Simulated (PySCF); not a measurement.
Level of theory: PySCF 2.14.0 with PBE-D3(BJ)/def2-TZVP. Isolated molecules, 0 K electronic values unless said otherwise. One relaxed conformer stands for a flexible species; it need not be the lowest. 

Reference species (SMILES): `O[C](O)O` (neutral, multiplicity 2).

```yaml
highest_occupied_spin_orbital: -3.57 eV
```

Changed species: `[Br]` (radical fragment; the reference has radical fragment).

Problem. What does the change do to the highest occupied spin orbital?

Solution. the highest occupied spin orbital drops by 3.86 eV, to -7.43 eV.
